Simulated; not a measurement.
```yaml
crystal:
  periodic: [false, false, false]
  atoms:
    - {symbol: C, position_ang: [-2.743768, 1.465911, -1.455062]}
    - {symbol: B, position_ang: [-0.538959, -0.519186, -0.642450]}
    - {symbol: C, position_ang: [1.773608, -1.951493, -1.605864]}
    - {symbol: Ge, position_ang: [1.082488, -0.912584, 2.433248]}
    - {symbol: Cl, position_ang: [2.105456, 2.413326, 4.847121]}
    - {symbol: H, position_ang: [-2.106273, 2.166753, -3.320878]}
    - {symbol: H, position_ang: [-2.869033, 3.012629, -0.332107]}
    - {symbol: H, position_ang: [-4.966510, 0.825272, -1.688852]}
    - {symbol: H, position_ang: [2.721914, -0.830207, -2.696904]}
    - {symbol: H, position_ang: [2.599620, -3.023862, -0.122811]}
    - {symbol: H, position_ang: [1.910449, -3.376168, 4.352860]}
basis:
  gaussian: {orbitals: x2c-TZVPPall, final_grid: {core_spheres: 5, valence_spheres: 4, degree: 11}}
hamiltonian: {xc: {name: B2PLYP}}
output: {forces: true}
```

```sh
$ dft run in.yaml --threads 4 --pin off --events-out ev --progress --plain --max-ram 10444MiB
```

Output, abridged:

```
Functional definition: B2PLYP
1566 factors; integrals over basis functions are off by at most 1.0e-3 eV
mean field evaluation 1: about -72449.5057 eV, gradient 3.8e1 eV
mean field evaluation 2: about -72449.5349 eV, gradient 3.8e1 eV
mean field evaluation 4: about -72418.1827 eV, gradient 8.5e1 eV
mean field evaluation 8: about -72460.7139 eV, gradient 5.8e0 eV
mean field evaluation 16: about -72460.9927 eV, gradient 2.8e-5 eV
mean field -72460.99272079 eV, -2662.8923666642 hartree, gradient 2.4e-6 eV, S^2 0.000000; 4 other end points of the search recorded, 0 dependent functions left out; unrestricted orbitals would lower it
17 core orbitals not correlated: weight in the atoms' cores, before any rotation towards them, 1.000 or more for the frozen orbitals, at most 0.000 for the correlated occupied ones
reference -72460.99307724 eV, -2662.8923797634 hartree; 19, 19 occupied and 231, 231 virtual orbitals, 1566 factors
second order -36.54721269 eV of doubles, -0.00000000 eV of singles
Total energy: -72470.86082467 eV, -2663.2550127927 hartree
Relativity: scalar
Atom 0 at    -2.743768     1.465911    -1.455062 Å, force    -0.695131     2.184507    -0.394976 eV/Å
Atom 1 at    -0.538959    -0.519186    -0.642450 Å, force     0.218616     0.344218    -0.366117 eV/Å
Atom 2 at     1.773608    -1.951493    -1.605864 Å, force     1.103946     0.781647     0.093022 eV/Å
Atom 3 at     1.082488    -0.912584     2.433248 Å, force     0.337787    -0.348743     0.719484 eV/Å
Atom 4 at     2.105456     2.413326     4.847121 Å, force    -0.160593    -0.579582    -0.432361 eV/Å
Atom 5 at    -2.106273     2.166753    -3.320878 Å, force    -0.839739    -0.882680     2.478175 eV/Å
Atom 6 at    -2.869033     3.012629    -0.332107 Å, force     0.273947    -2.652990    -1.963503 eV/Å
Atom 7 at    -4.966510     0.825272    -1.688852 Å, force     2.044766     0.568702     0.194396 eV/Å
Atom 8 at     2.721914    -0.830207    -2.696904 Å, force    -1.281893    -2.114215     2.419337 eV/Å
Atom 9 at     2.599620    -3.023862    -0.122811 Å, force    -0.721487     1.806948    -2.012518 eV/Å
Atom 10 at     1.910449    -3.376168     4.352860 Å, force    -0.280220     0.892188    -0.734938 eV/Å
Dipole moment:    -0.319251    -1.033995    -1.003682 e Å
```

In this input the coordinates are in bohr but typed as ångström. Self-consistency was reached. The result belongs to that input, not to the molecule as meant.
